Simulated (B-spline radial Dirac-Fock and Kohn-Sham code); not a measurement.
**Form factor and incoherent scattering function of Rn²⁰⁺**

System: radon as Rn²⁰⁺ in the configuration [Kr] 4d10 4f14 5s2 5p4.

Calculated with a radial B-spline solver, using Dirac-Fock orbitals of the configuration average with a finite nucleus. f₀ is the Fourier transform of the spherical electron density, S the Waller-Hartree incoherent function, and s = sin θ/λ. The electron scattering factor follows from the Mott-Bethe formula f_e = 0.023934 Å⁻¹·(Z − f₀)/s².

```csv
s (Å⁻¹),f₀,S,f_e (Å)
0,66.000,0.000,–
0.05,65.815,0.165,193.245
0.1,65.265,0.649,49.626
0.15,64.370,1.418,23.008
0.2,63.158,2.425,13.667
0.25,61.667,3.612,9.318
0.3,59.941,4.924,6.930
0.35,58.028,6.309,5.465
0.4,55.976,7.728,4.491
0.45,53.832,9.152,3.802
0.5,51.639,10.560,3.290
0.6,47.251,13.290,2.576
0.7,43.042,15.870,2.098
0.8,39.146,18.284,1.752
0.9,35.618,20.530,1.489
1,32.467,22.618,1.281
1.1,29.671,24.568,1.114
1.2,27.203,26.402,0.977
1.4,23.141,29.789,0.768
1.6,20.077,32.884,0.616
1.8,17.816,35.749,0.504
2,16.151,38.403,0.418
2.5,13.375,43.986,0.278
3,11.222,48.032,0.199
3.5,9.261,50.952,0.150
4,7.637,53.183,0.117
5,5.641,56.454,0.077
6,4.707,58.720,0.054
```

f₀ starts at the number of electrons, 66, and has fallen to half at s ≈ 0.98 Å⁻¹. The sum of ⟨r²⟩ over the electrons is 10.08 bohr². For an ion f_e diverges as s goes to zero, because of the net charge.
